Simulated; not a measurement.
Born–Oppenheimer molecular dynamics of CH11BN2Si2 (17 atoms, charge 0, multiplicity 1). It starts from a relaxed structure.

The calculation used RKS CAM-B3LYP-D4/STO-3G.

* ensemble: NVT, Langevin thermostat
* time step: 0.5 fs
* steps asked: 197
* set temperature: 400 K
* friction: 0.05 /fs
* seed: 373540

Frames 1 fs apart, positions in Å, forces in eV/Å.

Velocities at 80 fs (Å/ps):

```
C 4.76 8.36 -11.13
N -0.27 -3.24 -2.93
B 1.79 1.25 3.37
Si -0.81 -6.24 7.07
Si 1.86 3.02 7.12
N 2.05 -1.86 -5.85
H 15.07 -5.95 -5.67
H -19.42 -12.85 0.94
H -10.46 -6.54 0.65
H 6.06 -13.41 -2.93
H -17.09 9.92 0.05
H -20.16 31.26 -18.76
H -19.26 14.22 19.06
H 16.97 -29.65 12.91
H 15.96 7.30 11.41
H 43.27 25.11 4.33
H 5.77 -4.03 33.31
```

```xyz
17
Properties=species:S:1:pos:R:3:forces:R:3 time_fs=80 energy_less_start_eV=0.714 T=418
C 1.572 -1.833 -0.182 -1.46 -2.06 2.42
N 0.847 -0.763 -0.871 -1.74 0.82 -0.09
B -0.096 0.157 -0.352 1.88 -0.45 -1.37
Si -0.214 1.795 -1.471 1.18 0.03 1.33
Si -0.661 0.007 1.487 0.17 1.46 1.50
N -1.546 1.531 1.776 0.59 -0.73 -1.52
H 1.355 -1.823 0.940 0.64 0.45 -1.55
H 2.589 -1.639 -0.414 2.08 -0.02 0.32
H 1.371 -2.909 -0.460 -0.30 1.08 -0.50
H 1.244 -0.677 -1.832 -0.21 0.33 -0.03
H 0.566 2.857 -0.736 -0.84 -1.02 -0.95
H -1.539 2.276 -1.677 -0.32 0.23 -0.32
H 0.479 1.488 -2.713 -0.36 0.37 0.13
H 0.487 0.026 2.467 -1.09 -0.08 -1.01
H -1.382 -1.210 1.800 -0.16 0.08 0.00
H -1.980 1.701 2.678 -0.57 0.10 0.92
H -2.155 1.925 1.011 0.50 -0.59 0.73
17
Properties=species:S:1:pos:R:3:forces:R:3 time_fs=81 energy_less_start_eV=0.731 T=465
C 1.578 -1.825 -0.193 -2.34 -2.87 2.62
N 0.846 -0.767 -0.874 -1.67 1.13 -0.38
B -0.094 0.159 -0.349 1.89 -0.67 -1.28
Si -0.215 1.789 -1.462 -0.29 0.71 1.47
Si -0.659 0.011 1.494 0.56 1.42 1.41
N -1.542 1.528 1.771 1.21 -1.23 0.07
H 1.372 -1.822 0.921 0.54 0.53 -1.22
H 2.582 -1.651 -0.413 2.94 0.17 0.00
H 1.358 -2.909 -0.460 -0.16 1.33 -0.50
H 1.251 -0.685 -1.837 -0.37 0.39 0.12
H 0.546 2.861 -0.744 -0.67 -0.91 -0.78
H -1.565 2.304 -1.694 0.59 -0.21 -0.09
H 0.457 1.510 -2.688 0.05 0.15 -0.51
H 0.502 -0.003 2.477 -1.27 0.07 -1.13
H -1.370 -1.203 1.805 -0.31 -0.07 0.02
H -1.947 1.726 2.684 -0.36 0.06 0.72
H -2.141 1.923 1.045 -0.35 -0.01 -0.55
17
Properties=species:S:1:pos:R:3:forces:R:3 time_fs=82 energy_less_start_eV=0.717 T=478
C 1.583 -1.817 -0.203 -1.85 -3.15 2.17
N 0.843 -0.771 -0.878 -1.50 1.43 -0.60
B -0.090 0.159 -0.349 1.83 -0.83 -1.10
Si -0.216 1.784 -1.452 -1.74 0.93 1.32
Si -0.655 0.014 1.501 0.71 1.24 1.19
N -1.537 1.527 1.767 1.51 -1.41 1.54
H 1.391 -1.818 0.893 0.31 0.56 -0.47
H 2.599 -1.661 -0.407 2.52 0.16 -0.11
H 1.344 -2.898 -0.467 -0.04 1.30 -0.50
H 1.259 -0.685 -1.839 -0.49 0.42 0.18
H 0.518 2.848 -0.760 -0.28 -0.44 -0.38
H -1.588 2.324 -1.715 1.25 -0.56 0.17
H 0.428 1.538 -2.671 0.45 -0.05 -1.10
H 0.511 -0.035 2.478 -1.30 0.22 -1.13
H -1.363 -1.199 1.807 -0.40 -0.12 0.03
H -1.920 1.753 2.695 -0.05 -0.09 0.20
H -2.132 1.924 1.067 -0.94 0.39 -1.39
17
Properties=species:S:1:pos:R:3:forces:R:3 time_fs=83 energy_less_start_eV=0.652 T=533
C 1.587 -1.814 -0.210 -0.31 -2.54 0.99
N 0.841 -0.773 -0.882 -1.27 1.62 -0.72
B -0.085 0.160 -0.351 1.70 -1.00 -0.81
Si -0.217 1.779 -1.442 -2.94 0.66 0.75
Si -0.651 0.018 1.507 0.62 0.94 0.86
N -1.530 1.528 1.766 1.21 -1.07 1.84
H 1.417 -1.804 0.859 -0.05 0.48 0.73
H 2.636 -1.665 -0.397 1.12 -0.01 -0.09
H 1.327 -2.869 -0.486 0.03 0.75 -0.49
H 1.258 -0.682 -1.843 -0.53 0.40 0.22
H 0.484 2.822 -0.777 0.33 0.37 0.19
H -1.598 2.339 -1.734 1.57 -0.78 0.39
H 0.398 1.565 -2.666 0.73 -0.19 -1.45
H 0.516 -0.070 2.466 -1.18 0.37 -0.97
H -1.367 -1.194 1.814 -0.37 -0.06 -0.02
H -1.891 1.783 2.705 0.11 -0.22 -0.22
H -2.134 1.926 1.068 -0.77 0.27 -1.21
17
Properties=species:S:1:pos:R:3:forces:R:3 time_fs=84 energy_less_start_eV=0.644 T=449
C 1.590 -1.812 -0.216 1.19 -1.48 -0.22
N 0.838 -0.773 -0.887 -0.81 1.65 -0.99
B -0.078 0.161 -0.357 1.41 -1.10 -0.32
Si -0.219 1.774 -1.432 -3.46 0.07 -0.31
Si -0.647 0.021 1.513 0.46 0.72 0.36
N -1.523 1.529 1.767 0.58 -0.51 0.68
H 1.443 -1.781 0.830 -0.38 0.35 1.96
H 2.675 -1.664 -0.389 -0.24 -0.20 -0.12
H 1.306 -2.833 -0.508 0.04 -0.12 -0.50
H 1.257 -0.677 -1.851 -0.62 0.35 0.38
H 0.459 2.792 -0.790 0.96 1.26 0.79
H -1.587 2.348 -1.743 1.46 -0.84 0.51
H 0.375 1.584 -2.676 0.73 -0.21 -1.25
H 0.515 -0.100 2.447 -0.94 0.48 -0.71
H -1.374 -1.186 1.823 -0.36 -0.04 -0.06
H -1.861 1.810 2.700 -0.01 -0.15 0.07
H -2.146 1.929 1.054 0.00 -0.24 -0.28
17
Properties=species:S:1:pos:R:3:forces:R:3 time_fs=85 energy_less_start_eV=0.702 T=393
C 1.593 -1.812 -0.222 2.35 -0.24 -0.63
N 0.834 -0.771 -0.891 -0.34 1.51 -1.16
B -0.072 0.160 -0.363 1.05 -1.08 0.18
Si -0.222 1.769 -1.421 -3.31 -0.28 -1.21
Si -0.645 0.023 1.518 0.26 0.60 -0.17
N -1.516 1.531 1.767 0.17 -0.25 -0.62
H 1.471 -1.758 0.817 -0.59 0.21 2.44
H 2.706 -1.663 -0.386 -1.26 -0.35 -0.18
H 1.289 -2.799 -0.528 -0.07 -1.10 -0.56
H 1.257 -0.668 -1.855 -0.65 0.30 0.44
H 0.442 2.780 -0.795 1.31 1.75 1.14
H -1.564 2.349 -1.749 1.04 -0.75 0.56
H 0.359 1.607 -2.689 0.63 -0.23 -0.87
H 0.508 -0.119 2.427 -0.59 0.54 -0.39
H -1.377 -1.177 1.837 -0.39 -0.06 -0.09
H -1.832 1.825 2.693 -0.26 0.06 0.54
H -2.159 1.921 1.034 0.64 -0.60 0.58
17
Properties=species:S:1:pos:R:3:forces:R:3 time_fs=86 energy_less_start_eV=0.686 T=419
C 1.598 -1.817 -0.231 2.39 0.65 0.42
N 0.830 -0.768 -0.896 0.16 1.21 -1.17
B -0.067 0.157 -0.368 0.67 -0.96 0.61
Si -0.227 1.765 -1.411 -2.55 -0.32 -1.79
Si -0.645 0.024 1.522 -0.06 0.60 -0.74
N -1.510 1.534 1.767 -0.13 -0.12 -1.54
H 1.499 -1.731 0.834 -0.60 -0.11 1.18
H 2.722 -1.663 -0.389 -1.56 -0.45 -0.35
H 1.267 -2.779 -0.561 -0.03 -1.49 -0.38
H 1.246 -0.652 -1.861 -0.59 0.22 0.45
H 0.433 2.780 -0.790 1.33 1.75 1.19
H -1.535 2.343 -1.750 0.42 -0.55 0.51
H 0.355 1.631 -2.701 0.48 -0.25 -0.39
H 0.494 -0.128 2.406 -0.11 0.53 0.03
H -1.383 -1.167 1.847 -0.43 -0.13 -0.09
H -1.804 1.839 2.689 -0.44 0.22 0.81
H -2.167 1.912 1.015 1.08 -0.80 1.25
17
Properties=species:S:1:pos:R:3:forces:R:3 time_fs=87 energy_less_start_eV=0.653 T=415
C 1.606 -1.819 -0.241 1.53 0.71 1.60
N 0.824 -0.765 -0.902 0.48 0.91 -0.87
B -0.064 0.154 -0.374 0.25 -0.85 1.10
Si -0.230 1.761 -1.401 -1.32 0.03 -2.02
Si -0.647 0.024 1.526 -0.52 0.42 -1.40
N -1.504 1.534 1.768 -0.16 -0.12 -1.47
H 1.531 -1.710 0.861 -0.63 -0.41 -0.39
H 2.718 -1.671 -0.396 -1.16 -0.39 -0.58
H 1.243 -2.771 -0.594 0.20 -1.21 -0.01
H 1.220 -0.636 -1.866 -0.34 0.13 0.17
H 0.439 2.789 -0.772 1.02 1.28 0.95
H -1.502 2.333 -1.747 -0.36 -0.25 0.40
H 0.356 1.654 -2.713 0.31 -0.27 0.10
H 0.478 -0.137 2.379 0.47 0.49 0.53
H -1.389 -1.170 1.852 -0.38 -0.02 -0.12
H -1.781 1.850 2.693 -0.46 0.24 0.68
H -2.171 1.892 1.014 1.05 -0.70 1.33
17
Properties=species:S:1:pos:R:3:forces:R:3 time_fs=88 energy_less_start_eV=0.682 T=385
C 1.616 -1.818 -0.250 0.36 0.21 2.34
N 0.820 -0.763 -0.907 0.82 0.60 -0.73
B -0.060 0.150 -0.378 -0.17 -0.63 1.51
Si -0.234 1.759 -1.393 0.12 0.54 -1.70
Si -0.650 0.023 1.529 -0.94 0.08 -1.77
N -1.499 1.534 1.767 0.08 -0.15 -0.46
H 1.561 -1.692 0.889 -0.65 -0.65 -1.68
H 2.708 -1.682 -0.416 -0.47 -0.25 -0.75
H 1.229 -2.778 -0.622 0.51 -0.50 0.46
H 1.195 -0.615 -1.872 -0.12 0.01 0.02
H 0.455 2.806 -0.744 0.50 0.51 0.48
H -1.473 2.321 -1.740 -1.23 0.13 0.24
H 0.356 1.671 -2.717 0.23 -0.30 0.37
H 0.470 -0.141 2.358 0.86 0.44 0.86
H -1.404 -1.179 1.865 -0.18 0.28 -0.21
H -1.758 1.862 2.706 -0.33 0.07 0.09
H -2.170 1.868 1.028 0.62 -0.40 0.91
17
Properties=species:S:1:pos:R:3:forces:R:3 time_fs=89 energy_less_start_eV=0.777 T=344
C 1.624 -1.819 -0.257 -0.66 -0.22 2.57
N 0.817 -0.761 -0.912 1.13 0.35 -0.73
B -0.058 0.145 -0.381 -0.50 -0.45 1.79
Si -0.238 1.758 -1.385 1.50 1.14 -1.12
Si -0.654 0.021 1.531 -0.88 -0.25 -1.70
N -1.496 1.535 1.765 0.66 -0.31 0.90
H 1.582 -1.678 0.906 -0.63 -0.82 -2.42
H 2.697 -1.703 -0.442 0.20 -0.05 -0.82
H 1.225 -2.786 -0.648 0.68 0.05 0.85
H 1.177 -0.597 -1.880 0.00 -0.10 0.02
H 0.477 2.832 -0.709 -0.15 -0.38 -0.08
H -1.459 2.300 -1.731 -1.90 0.46 0.07
H 0.364 1.683 -2.712 0.16 -0.30 0.50
H 0.480 -0.143 2.350 0.71 0.43 0.80
H -1.426 -1.184 1.877 0.04 0.54 -0.28
H -1.733 1.875 2.719 -0.22 -0.12 -0.55
H -2.166 1.843 1.047 -0.13 0.03 0.19
17
Properties=species:S:1:pos:R:3:forces:R:3 time_fs=90 energy_less_start_eV=0.870 T=244
C 1.629 -1.820 -0.262 -1.18 -0.61 2.19
N 0.816 -0.759 -0.916 1.24 0.33 -0.88
B -0.056 0.144 -0.382 -0.66 -0.48 1.92
Si -0.241 1.756 -1.379 2.00 1.79 -0.58
Si -0.659 0.020 1.531 -0.61 -0.60 -1.43
N -1.494 1.534 1.763 1.21 -0.47 1.77
H 1.594 -1.669 0.907 -0.58 -0.92 -2.63
H 2.693 -1.715 -0.476 0.46 0.04 -0.73
H 1.223 -2.797 -0.673 0.82 0.56 1.19
H 1.161 -0.580 -1.892 0.05 -0.26 0.26
H 0.502 2.847 -0.679 -0.65 -0.98 -0.48
H -1.462 2.290 -1.730 -1.94 0.52 0.06
H 0.374 1.696 -2.694 0.20 -0.34 0.34
H 0.499 -0.135 2.345 0.31 0.42 0.58
H -1.451 -1.190 1.889 0.30 0.82 -0.35
H -1.712 1.886 2.723 -0.19 -0.19 -0.80
H -2.166 1.822 1.064 -0.78 0.36 -0.44
17
Properties=species:S:1:pos:R:3:forces:R:3 time_fs=91 energy_less_start_eV=0.853 T=251
C 1.634 -1.822 -0.267 -0.96 -0.75 1.19
N 0.817 -0.758 -0.921 1.40 0.37 -1.25
B -0.055 0.143 -0.383 -0.75 -0.55 1.98
Si -0.244 1.757 -1.374 1.71 2.17 -0.23
Si -0.666 0.019 1.530 -0.30 -0.87 -1.15
N -1.492 1.533 1.763 1.49 -0.53 2.00
H 1.602 -1.672 0.885 -0.55 -0.88 -2.15
H 2.699 -1.723 -0.510 0.15 0.06 -0.53
H 1.229 -2.802 -0.693 0.84 0.76 1.37
H 1.158 -0.565 -1.908 -0.04 -0.42 0.75
H 0.523 2.846 -0.665 -0.91 -1.14 -0.61
H -1.482 2.282 -1.731 -1.49 0.40 0.17
H 0.380 1.706 -2.669 0.30 -0.38 -0.01
H 0.513 -0.126 2.343 -0.04 0.41 0.37
H -1.471 -1.191 1.907 0.48 1.00 -0.44
H -1.698 1.886 2.723 -0.21 -0.16 -0.71
H -2.175 1.810 1.081 -1.12 0.50 -0.76
```

Of the whole run (98 fs, mean temperature of the second half 363 K): A run of 0.099 ps of so small a system gives no equilibrium averages. Limits of this set-up: minimal basis.

The run took 23 min on 1 thread of Intel(R) Xeon(R) Platinum 8259CL CPU @ 2.50GHz (Skylake/Cascade Lake), on a shared host, peak memory 0.18 GiB.
